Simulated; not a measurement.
Reaction (redistribution): `C[O][GeH]([F])[O]C` + `CN[SiH](N)F` → `C[NH][GeH]([F])[O]C` + `CO[SiH](N)F`

Gas-phase electronic energies from the program, PBE0-D4/def2-TZVP geometries. CCSD(T)/CBS is the MP2 limit (def2-TZVPP, def2-QZVPP) plus CCSD(T) − MP2 in def2-TZVPP, frozen cores. DFT in def2-TZVPP. B3LYP here is the variant with VWN-RPA as its local correlation; programs differ in this. For Ge outer-core shells are correlated without core-valence functions, which leaves a few kJ/mol of doubt a bond. Scalar relativity is left out up to krypton. Each species was taken in one conformer, which may not be the lowest.

`C[O][GeH]([F])[O]C`:

Cartesian coordinates in Å:
```
C 0.792 -1.721 1.298
O 0.822 -0.628 0.402
Ge -0.376 -0.483 -0.872
F -1.914 -0.707 -0.094
O -0.275 1.136 -1.505
C -0.293 2.251 -0.629
H 0.966 -2.674 0.785
H 1.593 -1.574 2.024
H -0.161 -1.781 1.834
H -0.267 -1.493 -2.009
H -1.260 2.349 -0.127
H 0.495 2.183 0.127
H -0.122 3.143 -1.235
```

`CN[SiH](N)F`:

Cartesian coordinates in Å:
```
C 0.408 0.081 -1.889
N 0.305 0.477 -0.501
Si -0.110 -0.535 0.790
N -0.674 0.441 2.062
F 1.089 -1.366 1.459
H -0.048 0.824 -2.551
H -0.127 -0.859 -2.040
H 1.443 -0.075 -2.212
H 0.744 1.359 -0.289
H -1.003 -1.577 0.226
H -0.605 0.131 3.017
H -1.422 1.099 1.928
```

`C[NH][GeH]([F])[O]C`:

Cartesian coordinates in Å:
```
C 1.732 -2.026 -0.201
N 0.621 -1.188 -0.603
Ge 0.181 0.309 0.280
F -0.491 0.009 1.868
O -1.132 1.017 -0.646
C -1.907 2.058 -0.088
H 2.108 -2.596 -1.055
H 1.487 -2.732 0.602
H 2.557 -1.402 0.151
H -0.160 -1.697 -0.989
H 1.381 1.224 0.538
H -2.698 2.299 -0.800
H -2.367 1.762 0.860
H -1.312 2.964 0.081
```

`CO[SiH](N)F`:

Cartesian coordinates in Å:
```
C 1.798 -0.382 0.517
O 0.752 0.310 -0.128
Si -0.833 0.067 0.145
N -1.658 0.798 -1.131
F -1.045 -1.518 0.261
H 1.649 -1.465 0.476
H 1.885 -0.078 1.566
H 2.731 -0.137 0.008
H -1.325 0.603 1.432
H -2.631 1.040 -1.069
H -1.323 0.763 -2.079
```

```tsv
level	ΔE (kJ/mol)
PBE-D4	-15.7
B3LYP-D4	-18.5
r2SCAN	-17.8
MP2/def2-TZVPP	-18.4
SCS-MP2/def2-TZVPP	-18.3
HF/def2-QZVPP	-22.2
SCS-MP2/def2-QZVPP	-19.3
HF/CBS(def2)	-22.2
```

Q: What does CCSD(T)/CBS give? (Estimate.)

A: the program gave: -20.1 kJ/mol. The listed levels differ from it by 4.4, 1.6, 2.3, 1.7, 1.8, -2.1, 0.8, -2.1 kJ/mol.

Largest T1 diagnostic among the species: 0.012.

In def2-TZVPP, CCSD(T) changes the Hartree–Fock value by +4.1 kJ/mol (the triples alone add +1.1 kJ/mol) and MP2 changes it by +3.8 kJ/mol.

CCSD(T)/CBS has its own doubt, a few kJ/mol and more with outer-core shells, so smaller differences from it don't rank the levels.

Wall times of runs on species here (11 to 14 atoms): PBE0-D4/def2-TZVPP single point (4 runs), 1.5 to 2.9 s each on 2 to 4 threads, plus one NVIDIA H100 GPU for 2 of the runs; B3LYP-D4/def2-TZVPP single point (4 runs), 2.4 to 3.5 s each on 2 to 4 threads, plus one NVIDIA H100 GPU for 2 of the runs; PBE0-D4/def2-TZVP relaxation (4 runs), 15 to 51 s each on 2 to 4 threads, plus one NVIDIA H100 GPU for 2 of the runs; PBE0-D4/def2-TZVP vibrational analysis (2 runs), 85 to 87 s each on 4 threads. They ran on AMD EPYC 7R13 or Intel Xeon 6975P-C (where recorded). Some hosts and some GPUs were shared, and the program was a development build.
